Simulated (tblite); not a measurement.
Species: C₃H₁₀AlAs.
Numbering: `[H][As+:5]([H])([H])[AlH2-:4][CH2:3][CH:2]=[CH2:1]` (hydrogens: H6, H7 on C1; H8 on C2; H9, H10 on C3; H11, H12 on Al4; H13, H14, H15 on As5)
Bond orders are those of one Lewis drawing.

Computed with GFN2-xTB (tblite), gas phase: L-BFGS steps from a force-field or distance-geometry start until the largest atomic force falls under 0.01 eV/Å.

At the end of the run (lengths in Å): Al4–As5 2.629, As5–H15 1.484, As5–H14 1.493, As5–H13 1.500, C3–Al4 2.029, Al4–H12 1.567, Al4–H11 1.561, C3–Al4–As5 96.3°, C1–C2–C3 124.7°, C2–C3–Al4 109.0°, C1–C2–C3–Al4 89°, C2–C3–Al4–As5 -39°, H11–Al4–C3–C2 -142°, H9–C3–Al4–As5 -163°.

Task: These geometries were met on the way; a selection of coordinates is given. Order them by energy above the end point, lowest first.
A. Al4–As5 2.528, As5–H15 1.518, As5–H14 1.528, As5–H13 1.531, C3–Al4 1.996, Al4–H12 1.530, Al4–H11 1.542, C3–Al4–As5 104.4°, C1–C2–C3 126.2°, C2–C3–Al4 112.2°, C1–C2–C3–Al4 76°, C2–C3–Al4–As5 -84°, H11–Al4–C3–C2 164°, H9–C3–Al4–As5 155°
B. Al4–As5 2.611, As5–H15 1.485, As5–H14 1.491, As5–H13 1.496, C3–Al4 1.967, Al4–H12 1.532, Al4–H11 1.538, C3–Al4–As5 97.5°, C1–C2–C3 123.7°, C2–C3–Al4 112.6°, C1–C2–C3–Al4 82°, C2–C3–Al4–As5 -88°, H11–Al4–C3–C2 176°, H9–C3–Al4–As5 156°
C. Al4–As5 2.598, As5–H15 1.474, As5–H14 1.480, As5–H13 1.484, C3–Al4 2.035, Al4–H12 1.585, Al4–H11 1.587, C3–Al4–As5 99.3°, C1–C2–C3 125.7°, C2–C3–Al4 109.5°, C1–C2–C3–Al4 81°, C2–C3–Al4–As5 -84°, H11–Al4–C3–C2 175°, H9–C3–Al4–As5 156°
D. Al4–As5 2.588, As5–H15 1.487, As5–H14 1.500, As5–H13 1.508, C3–Al4 1.984, Al4–H12 1.509, Al4–H11 1.523, C3–Al4–As5 100.3°, C1–C2–C3 126.5°, C2–C3–Al4 112.6°, C1–C2–C3–Al4 78°, C2–C3–Al4–As5 -85°, H11–Al4–C3–C2 171°, H9–C3–Al4–As5 155°
E. Al4–As5 2.449, As5–H15 1.564, As5–H14 1.569, As5–H13 1.564, C3–Al4 2.003, Al4–H12 1.585, Al4–H11 1.592, C3–Al4–As5 108.5°, C1–C2–C3 120.5°, C2–C3–Al4 111.1°, C1–C2–C3–Al4 75°, C2–C3–Al4–As5 -85°, H11–Al4–C3–C2 156°, H9–C3–Al4–As5 157°

Result: C (0.175 eV), B (0.289 eV), D (0.504 eV), A (0.835 eV), E (1.458 eV).

| step | E above end (eV) | rms distance from the end, all atoms (Å) | largest force (eV/Å) | rms shift of all bonds from the end (Å) |
| --- | --- | --- | --- | --- |
| 11 | 0.175 | 0.856 | 0.363 | 0.014 |
| 5 | 0.289 | 0.857 | 0.571 | 0.022 |
| 3 | 0.504 | 0.860 | 2.603 | 0.030 |
| 2 | 0.835 | 0.869 | 2.130 | 0.039 |
| 0 | 1.458 | 0.882 | 2.344 | 0.061 |

Rows stand in the order of the answer.

The GFN2-xTB geometry optimisation behind this (15 atoms in its input) took 1.7 s on one thread of Arm Neoverse N1, with a peak memory of 0.18 GiB. The host was shared with other jobs.
